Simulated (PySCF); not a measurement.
iron atom (Fe), quintet. Base run: PBE0/6-31G* run with PySCF.

Input for PySCF:
```python
from pyscf import gto, scf, dft

mol = gto.Mole()
mol.atom = '''
    Fe    0.00000000    0.00000000    0.00000000
'''
mol.basis = '6-31g*'
mol.spin = 4
mol.verbose = 4
mol.build()

mf = dft.UKS(mol)
mf.xc = 'pbe0'
mf.kernel()
```

The base run was repeated with changes; each row names its change, and settings that it needs were set with it.

| change | ΔE vs base (eV) | outcome |
|---|---|---|
| base | 0.00 | converged |
| charge = 0; multiplicity = 9 | 8.54 | converged |
| charge = 2; multiplicity = 5; reference = restricted open-shell | 23.25 | converged |
| charge = 1; multiplicity = 4; reference = restricted open-shell | - | not converged |
| charge = -1; multiplicity = 2; reference = restricted open-shell | - | not converged |
| charge = 2; multiplicity = 5 | - | not converged |
| charge = 1; multiplicity = 4 | - | not converged |
| reference = restricted open-shell | - | not converged |
| charge = 0; multiplicity = 3 | - | not converged |
| charge = 0; multiplicity = 7 | - | not converged |
| charge = -1; multiplicity = 2 | - | not converged |
| charge = 1; multiplicity = 2; reference = restricted open-shell | 12.10 | converged |
| charge = 1; multiplicity = 2 | - | not converged |
| charge = 0; multiplicity = 7; reference = restricted open-shell | - | not converged |

Open shells are given as the SCF converged; they aren't shown to be the lowest states, and a large step between rows can be another state.

All states are at the same geometry, so the differences are vertical. Another spin state of an ion may lie lower. Anions depend strongly on diffuse functions, and one that lies above the neutral species isn't bound at this level. A row whose <S^2> is well above S(S+1) is a mixture of spin states.
